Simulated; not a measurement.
Valence configurations of No (all share [Rn]). Calculated with a radial shooting solver on a logarithmic mesh with Libxc functionals: Dirac Kohn-Sham, BLYP, spin-unpolarised, spherical densities, point nucleus; open shells fill j = l - 1/2 first. Energies are relative to 5f14 7s2; eigenvalues in eV.

valence	E (eV)	e(5f5/2)	e(5f7/2)	e(6d3/2)	e(7p1/2)	e(7s1/2)
5f14 7s2	0.000	-6.675	-4.347	-	-	-4.083
5f14 6d1 7s1	3.672	-6.759	-4.432	-0.641	-	-4.324
5f12 6d2 7s2	15.069	-16.090	-13.542	-2.464	-	-5.305
5f11 6d2 7s2 7p1	29.955	-23.285	-20.624	-5.100	-2.578	-6.809
5f14 6d2	7.366	-6.815	-4.488	-0.822	-	-
5f14 7s1 7p1	3.016	-8.090	-5.759	-	-1.803	-4.942
5f14 7p2	6.266	-9.328	-6.994	-	-2.296	-
5f14 6d0.5 7s1.5	1.833	-6.720	-4.392	-0.536	-	-4.207
5f12 6d1 7s2 7p1	16.237	-18.534	-15.981	-4.055	-2.437	-6.417
5f14 6d1 7p1	6.652	-7.737	-5.408	-1.267	-1.855	-

NIST lists [Rn] 5f14 7s2 as the ground configuration; this level of theory agrees among the configurations tried. The energies are those of spherical spin-averaged densities, not of single terms.

Run times: 10 timed runs behind this needed 0.25 to 0.4 s of wall time each (median 0.29 s), on one thread (processor not recorded).
